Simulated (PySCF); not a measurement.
How far are cheaper levels from CCSD(T)/CBS for HAt?

PySCF; the state is a singlet (closed shell). The composite is CCSD(T) extrapolated to the basis-set limit from two correlation-consistent sets, with core-valence (CV) and scalar-relativistic (SR) terms as its label shows; it has no spin–orbit coupling and nothing beyond (T). Here it is CCSD(T)/CBS(TQ)+CV. It gives Re = 1.696 Å, ωe = 2161 cm⁻¹ and De = 3.16 eV to H + At.

| level | basis | relativity | Re (Å) | ωe (cm⁻¹) | De (eV) |
| --- | --- | --- | --- | --- | --- |
| RHF | def2-TZVP | scalar-relativistic core potentials | 1.686 | 2283 | 1.95 |
| RHF-MP2 | x2c-TZVPPall | spin-free X2C | 1.680 | 2244 | 3.06 |
| PBE | def2-SVPD | scalar-relativistic core potentials | 1.724 | 2089 | 3.12 |
| PBE | def2-TZVP | scalar-relativistic core potentials | 1.715 | 2098 | 3.13 |
| PBEsol | def2-SVPD | scalar-relativistic core potentials | 1.721 | 2102 | 3.31 |
| r²SCAN | cc-pVDZ/cc-pVDZ-PP | scalar-relativistic core potentials | 1.710 | 2155 | 3.06 |
| TPSSh | cc-pVDZ/cc-pVDZ-PP | scalar-relativistic core potentials | 1.712 | 2153 | 3.17 |
| PBE0 | cc-pVTZ/cc-pVTZ-PP | scalar-relativistic core potentials | 1.703 | 2180 | 3.05 |
| HSE06 | def2-SVPD | scalar-relativistic core potentials | 1.709 | 2161 | 3.02 |
| B2PLYP | cc-pVTZ/cc-pVTZ-PP | scalar-relativistic core potentials | 1.701 | 2183 | 3.07 |

Task: Give the difference of each row from the composite.

Result: 

```
  level               basis  ΔRe (pm)  Δωe (%)  ΔDe (eV)
    RHF           def2-TZVP      -1.0     +5.6     -1.21
RHF-MP2        x2c-TZVPPall      -1.6     +3.8     -0.10
    PBE           def2-SVPD      +2.8     -3.3     -0.04
    PBE           def2-TZVP      +1.9     -2.9     -0.03
 PBEsol           def2-SVPD      +2.5     -2.7     +0.15
 r²SCAN  cc-pVDZ/cc-pVDZ-PP      +1.4     -0.3     -0.10
  TPSSh  cc-pVDZ/cc-pVDZ-PP      +1.6     -0.4     +0.01
   PBE0  cc-pVTZ/cc-pVTZ-PP      +0.7     +0.9     -0.11
  HSE06           def2-SVPD      +1.3     +0.0     -0.14
 B2PLYP  cc-pVTZ/cc-pVTZ-PP      +0.5     +1.0     -0.09
```

Task: Which rows come closest in De?

Result: TPSSh in cc-pVDZ/cc-pVDZ-PP (+0.01 eV), counted from the composite.

Correlated steps freeze the inner cores (4 to 34 orbitals); shallow outer-core shells are correlated. Spin–orbit coupling is left out, which matters for elements this heavy, above all for dissociation energies. Where the molecule has an RHF reference, its open-shell atoms are computed with UHF. B2PLYP dipoles, levels and charges come from its SCF part alone.
